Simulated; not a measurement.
Reactions of CH₈Al₂Si, SMILES `[CH3][AlH][SiH2][AlH2]`.

Computed with an electronic-structure code on PBE0-D4/def2-TZVP structures; ΔE is electronic, products minus reactants. CCSD(T)/CBS is the MP2 limit (def2-TZVPP, def2-QZVPP) plus CCSD(T) − MP2 in def2-TZVPP, frozen cores. This one scheme is used for every species. Functionals use def2-TZVPP. For Ge outer-core shells are correlated without core-valence functions, which leaves a few kJ/mol of doubt a bond. Scalar relativity is left out up to krypton. Each species was taken in one conformer, which may not be the lowest. Close contacts that the SMILES don't draw, and that count in the energies: S···Al 2.52 Å in `[AlH2][SiH2]CS[SiH3]`; Cl···Al 2.53 Å in `[AlH2][SiH2][SiH2]Cl`.

```
                                                                                           reaction  MP2/CBS(def2) (kcal/mol)  PBE-D4 (kcal/mol)  CCSD(T)/CBS(def2) (kcal/mol)
             `[CH3][AlH][SiH2][AlH2]` + `C=CCS[SiH3]` → `[AlH2][SiH2]CS[SiH3]` + `C=[CH][AlH][CH3]`                     -12.1               -7.4                          -9.9
        `[CH3][AlH][SiH2][AlH2]` + `OC[SiH2][SiH3]` → `[AlH2][O]C[SiH2][SiH3]` + `[CH3][AlH][SiH3]`                     -30.8              -23.8                         -28.7
                `[CH3][AlH][SiH2][AlH2]` + `F[SiH](F)Cl` → `[CH3][AlH][SiH2]Cl` + `F[SiH](F)[AlH2]`                      12.9               12.9                          12.7
    `[CH3][AlH][SiH2][AlH2]` + `F[SiH](F)O[SiH3]` → `[CH3][AlH][O][SiH](F)F` + `[AlH2][SiH2][SiH3]`                     -14.8              -14.7                         -14.4
              `[CH3][AlH][SiH2][AlH2]` + `C[Si](C)(C)F` → `C[Si](C)(F)[AlH2]` + `[CH3][AlH][SiH2]C`                      14.0               13.7                          13.9
                             `[CH3][AlH][SiH2][AlH2]` + `NCF` → `FC[NH][AlH2]` + `[CH3][AlH][SiH3]`                     -19.0              -12.8                         -17.3
`[CH3][AlH][SiH2][AlH2]` + `C[CH]([AlH2])[GeH3]` → `[CH3][AlH][SiH2]C` + `[AlH2][CH]([AlH2])[GeH3]`                     -18.5              -12.6                         -16.4
        `[CH3][AlH][SiH2][AlH2]` + `C[SiH2][SiH2]Cl` → `[AlH2][SiH2][SiH2]Cl` + `[CH3][AlH][SiH2]C`                      -2.2               -2.7                          -1.9
            `[CH3][AlH][SiH2][AlH2]` + `C[Si](O)(F)F` → `C[Si](F)(F)[O][AlH2]` + `[CH3][AlH][SiH3]`                     -36.4              -28.5                         -34.8
            `[CH3][AlH][SiH2][AlH2]` + `C[SiH](N)CS` → `C[SiH](N)[CH2][AlH2]` + `[CH3][AlH][SiH2]S`                     -25.7              -19.4                         -23.3
```

Largest T1 diagnostic: 0.014, for `[AlH2][O]C[SiH2][SiH3]`.

Wall-clock times of runs on species here (5 to 15 atoms): PBE-D4/def2-TZVPP single point (27 runs), 1.1 to 7 s each on 2 to 4 threads; PBE0-D4/def2-TZVPP single point (27 runs), 1.1 to 9.6 s each on 2 to 4 threads; MP2/def2-QZVPP single point (26 runs), 6 to 59 s each on 2 to 4 threads; CCSD(T)/def2-QZVPP single point, 33 s on one NVIDIA H100 GPU, with 2 threads; CCSD(T)/def2-TZVPP single point (27 runs), 9.5 s to 20 min each on 2 to 4 threads, plus one NVIDIA H100 GPU for one of the runs; PBE0-D4/def2-TZVP vibrational analysis (18 runs), 32 s to 7.8 min each on 2 to 4 threads. They ran on various AMD EPYC, Arm Neoverse and Intel Xeon processors (where recorded). Some hosts and some GPUs were shared, so the times are rough. The program was a development build.
